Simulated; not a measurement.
All-electron atom: Ta II in [Xe] 4f14 5d3 6s1 (the NIST ground configuration). Calculated with a radial shooting solver on a logarithmic mesh with Libxc functionals: scalar-relativistic Kohn-Sham, BLYP, spin-polarised, spherical densities, point nucleus; open shells are filled with parallel spins first (spin-orbit coupling, left out, can overturn this in heavy ions).

Unscreened Slater integrals over Kohn-Sham orbitals (cm^-1). They are taken over the spin-up orbitals. Empty in this configuration: 6p.

F0(5d,5d): 95220
F2(5d,5d): 48035
F4(5d,5d): 31153
F0(5d,6s): 74598
G2(5d,6s): 23750
F0(5d,4f): 125510
F2(5d,4f): 26735
F4(5d,4f): 12306
G1(5d,4f): 10904
G3(5d,4f): 9036.1
G5(5d,4f): 6924.1
F0(5d,5p): 114100
F2(5d,5p): 52230
G1(5d,5p): 59976
G3(5d,5p): 36611
F0(5d,6p): 60579
F2(5d,6p): 21893
G1(5d,6p): 13965
G3(5d,6p): 10326
F0(6s,6s): 65554
F0(6s,4f): 85820
G3(6s,4f): 2696.2
F0(6s,5p): 81248
G1(6s,5p): 6561.5
F0(6s,6p): 56024
G1(6s,6p): 33708
F0(4f,4f): 317320
F2(4f,4f): 151580
F4(4f,4f): 95266
F6(4f,4f): 68585
F0(4f,5p): 186020
F2(4f,5p): 59766
G2(4f,5p): 27869
G4(4f,5p): 22045
F0(4f,6p): 66709
F2(4f,6p): 6675.8
G2(4f,6p): 1712.1
G4(4f,6p): 1537.8
F0(5p,5p): 152270
F2(5p,5p): 81781
F0(5p,6p): 64044
F2(5p,6p): 13802
G0(5p,6p): 2623.7
G2(5p,6p): 3487.7
F0(6p,6p): 50209
F2(6p,6p): 27161

Derived for the open shells (J is the average intra-shell exchange parameter used in DFT+U). 5d: Racah B = F2/49 - 5 F4/441 = 627.1 cm^-1, C = 35 F4/441 = 2472 cm^-1, C/B = 3.94, F4/F2 = 0.649, J = (F2 + F4)/14 = 5656 cm^-1.

Time and hardware: the run behind this took 0.48 s of wall time on one thread (processor not recorded).
